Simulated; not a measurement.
Reactions of C3H10OSi, SMILES `CCC[SiH2]O`.

Gas-phase electronic energies from the program, PBE0-D4/def2-TZVP geometries. CBS: MP2 limit from def2 TZ/QZ plus the TZ coupled-cluster correction, frozen cores. This one scheme is used for every species. Functionals use def2-TZVPP. For As outer-core shells are correlated without core-valence functions, which leaves a few kJ/mol of doubt a bond. Scalar relativity is left out up to krypton. One conformer a species, not always the lowest.

```tsv
reaction	ωB97X-V (eV)	CCSD(T)/CBS(def2) (eV)
`CCC[SiH2]O` + H₂ → `C[SiH2]O` + ethane	-0.76	-0.74
`CCC[SiH2]O` + `[AlH2][SH]` → `CCC[S][AlH2]` + silanol	0.51	0.49
`CCC[SiH2]O` + `N[Si]S` → `CS[Si]N` + `CC[SiH2]O`	0.13	0.12
`CCC[SiH2]O` + `BN` → `BN[SiH2]O` + propane	-0.66	-0.69
`CCC[SiH2]O` → `CC(C)O[SiH3]`	0.57	0.64
`CCC[SiH2]O` + `O[Si](F)(Cl)Cl` → `O[SiH2]O[Si](F)(Cl)Cl` + propane	-1.42	-1.45
`CCC[SiH2]O` → propane + `O[SiH]`	1.91	1.83
`CCC[SiH2]O` → `C[SiH](C)CO`	1.10	1.16
`CCC[SiH2]O` + arsine → `O[SiH2]C[AsH2]` + ethane	-0.25	-0.30
`CCC[SiH2]O` + `[OH][AlH2]` → `CC[O][AlH2]` + `C[SiH2]O`	0.29	0.36
```

Largest T1 diagnostic: 0.016, for `O[SiH]`.

Wall times of runs on species here: CCSD(T)/def2-TZVPP single point (22 runs), 0.1 s to 18 min each. They ran on 2 to 4 threads of various AMD EPYC, Arm Neoverse and Intel Xeon processors (where recorded), plus one NVIDIA H100 GPU for one of the runs. Some shared hosts and GPUs; development build.
